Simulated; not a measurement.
Reaction (substitution at a C–Al bond): `[CH3][AlH][CH3]` + `[OH][AlH][Cl]` → `C[O][AlH][Cl]` + `[CH3][AlH2]`

Program: an electronic-structure code. Geometries: PBE0-D4/def2-TZVP. ΔE: electronic, gas phase. CCSD(T)/CBS is the MP2 limit (def2-TZVPP, def2-QZVPP) plus CCSD(T) − MP2 in def2-TZVPP, frozen cores. This one scheme is used for every species. Functionals use def2-TZVPP. One conformer a species, not always the lowest.

CCSD(T)/CBS gives +104.6 kJ/mol.

(1) Another level gave +101.8 kJ/mol. Which?
A. ωB97M-V/def2-TZVPP
B. BHLYP-D4/def2-TZVPP
C. MP2/def2-TZVPP
D. HF/def2-TZVPP

Largest T1 diagnostic among the species: 0.011.

Answers

(1) A. ωB97M-V 101.8, MP2/def2-TZVPP 107.8, BHLYP-D4 93.1, HF/def2-TZVPP 83.0 kJ/mol.

Leaving LDA and LC-ωPBE aside and taking each functional with its dispersion term where it has one, the values, not all of them listed here, spread over 11.1 kJ/mol, from BHLYP-D4 to r2SCAN-D4. At CCSD(T), def2-SVP lies −25.2 kJ/mol from the extrapolated value and def2-TZVPP −4.0 kJ/mol. In def2-TZVPP, CCSD(T) changes the Hartree–Fock value by +17.6 kJ/mol (the triples alone add +1.6 kJ/mol) and MP2 changes it by +24.8 kJ/mol.

CCSD(T)/CBS has its own doubt, a few kJ/mol and more with outer-core shells, so smaller differences from it don't rank the levels.

Wall-clock times of runs on species here (5 to 10 atoms): CCSD(T)/def2-SVP single point (4 runs), 0.35 to 2 s each; r2SCAN-D4/def2-TZVPP single point (4 runs), 1.4 to 5 s each; MP2/def2-QZVPP single point (2 runs), 14 to 18 s each; CCSD(T)/def2-QZVPP single point (2 runs), 3.2 to 6.2 min each. They ran on 2 threads (processor not recorded). The program was a development build.
